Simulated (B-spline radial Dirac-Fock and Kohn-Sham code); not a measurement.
## EELS cross sections of the Tl M1 (3s) edge

System: atomic thallium in the configuration 1s2 2s2 2p6 3s2 3p6 3d10 4s2 4p6 4d10 4f14 5s2 5p6 5d10 6s2 6p1. Method: the first Born approximation with generalised oscillator strengths from a Dirac-Hartree-Slater potential (longitudinal and transverse terms; continuum final states only, so no white lines or fine structure). Computed with a radial atomic solver. The edge is taken at 3704.0 eV (tabulated value).

Generalised oscillator strength df/dE of the whole subshell in 10⁻³ per eV, against momentum transfer:

| q (1/a₀) | 1 eV above | 6 eV above | 50 eV above | 250 eV above |
| --- | --- | --- | --- | --- |
| 0.0400 | 0.219 | 0.195 | 0.183 | 0.171 |
| 0.0695 | 0.219 | 0.195 | 0.183 | 0.171 |
| 0.121 | 0.219 | 0.195 | 0.183 | 0.171 |
| 0.210 | 0.219 | 0.195 | 0.183 | 0.172 |
| 0.365 | 0.218 | 0.196 | 0.184 | 0.172 |
| 0.634 | 0.218 | 0.196 | 0.184 | 0.172 |
| 1.10 | 0.217 | 0.196 | 0.186 | 0.173 |
| 1.91 | 0.212 | 0.196 | 0.190 | 0.177 |
| 3.33 | 0.200 | 0.196 | 0.202 | 0.188 |
| 5.78 | 0.167 | 0.188 | 0.236 | 0.218 |
| 10.0 | 0.114 | 0.144 | 0.294 | 0.280 |
| 17.5 | 0.0626 | 0.0615 | 0.195 | 0.209 |
| 30.3 | 0.00245 | 0.00378 | 0.0106 | 0.0125 |

As q goes to zero the values tend to the optical oscillator strength. At 250 eV above the edge the largest value on this grid is at q = 10.0 per a₀; a free electron at rest would take up the loss of 3954 eV at q = 17.0 per a₀, where the Bethe ridge forms once the loss is well above the edge energy.
